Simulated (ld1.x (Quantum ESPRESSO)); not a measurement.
# Os PAW: all-electron and pseudo phase curves

Os (Z = 76), PAW, made with ld1.x (Quantum ESPRESSO) 7.5 (LDA (PZ), scalar-relativistic). Core [Kr] 4d10 4f14, reference 5s2 5p6 5d6 6s2 6p0. Waves: 5s (bound): rcut 1.80, rcutus 1.90 bohr; 6s (bound): rcut 1.80, rcutus 1.90 bohr; 5p (bound): rcut 1.70, rcutus 2.30 bohr; 6p (bound, empty): rcut 1.70, rcutus 2.30 bohr; 5d (bound): rcut 2.25, rcutus 2.45 bohr; 5d channel at 0.4 Ry: rcut 2.25, rcutus 2.45 bohr. Local part: all-electron potential smoothed inside 1.70 bohr (lloc = -1). Core correction: Bessel-smoothed model core inside 1.40 bohr. Augmentation charge: PSQ, inside the norm-conserving radii.

The phase is arctan(r·u′/u) with u = r·R(r), unwrapped; energies in Ry, scanned from -9 to 5 Ry. A pole is an energy at which the radial function vanishes at the test radius. The pseudo phase is shifted by a multiple of π to meet the all-electron one at the reference energy, and phase errors are pseudo minus all-electron; the curves can meet again beyond the range given. Levels narrower than the energy grid can be missing from the lists of poles. Where the grid stepped over a known ghost or core level, its pole and its step of π were put in at the level’s energy. n/a: not evaluated, since a narrow level or a reset projector energy made the automatic matching unsafe.

| channel | radius (bohr) | reference energy (Ry) | poles, all-electron | poles, pseudo | unbroken range about the reference energy with phases within 0.05 rad | phase error 1 Ry above the reference energy (rad) |
| --- | --- | --- | --- | --- | --- | --- |
| s | 2.65 | -0.47 | 1.72 | 1.72 | n/a | n/a |
| p | 2.65 | -0.10 | -3.70, 3.39 | -3.70, 3.02 | below 3.7 | -0.015 |
| d | 2.65 | -0.48 | -0.03 | -0.63, -0.02 | -0.6 to 1.6 | +0.000 |

Note: ghost state, extra bound levels that the all-electron valence spectrum of the same l lacks: d at -8.6 eV. A true bound ghost makes a file unfit for plane-wave use.

Phases in the p channel:

| E (Ry) | all-electron | pseudo |
| --- | --- | --- |
| -9.00 | 1.439 | 1.439 |
| -8.52 | 1.435 | 1.435 |
| -8.04 | 1.430 | 1.430 |
| -7.56 | 1.425 | 1.425 |
| -7.08 | 1.419 | 1.419 |
| -6.60 | 1.413 | 1.413 |
| -6.12 | 1.405 | 1.405 |
| -5.64 | 1.396 | 1.395 |
| -5.16 | 1.384 | 1.383 |
| -4.68 | 1.366 | 1.366 |
| -4.20 | 1.327 | 1.327 |
| -3.72 | -1.522 | -1.522 |
| -3.24 | -1.756 | -1.756 |
| -2.76 | -1.793 | -1.794 |
| -2.28 | -1.826 | -1.827 |
| -1.80 | -1.866 | -1.867 |
| -1.32 | -1.923 | -1.923 |
| -0.84 | -2.012 | -2.013 |
| -0.36 | -2.182 | -2.182 |
| 0.12 | -2.587 | -2.587 |
| 0.60 | -3.494 | -3.504 |
| 1.08 | -4.167 | -4.182 |
| 1.56 | -4.430 | -4.446 |
| 2.04 | -4.555 | -4.573 |
| 2.52 | -4.629 | -4.652 |
| 3.00 | -4.680 | -4.710 |
| 3.48 | -4.719 | -4.761 |
| 3.96 | -4.753 | -4.816 |
| 4.44 | -4.786 | -4.891 |
| 4.92 | -4.820 | -5.028 |

Time and hardware: the calculation behind this took 5.2 s on one thread (processor not recorded).
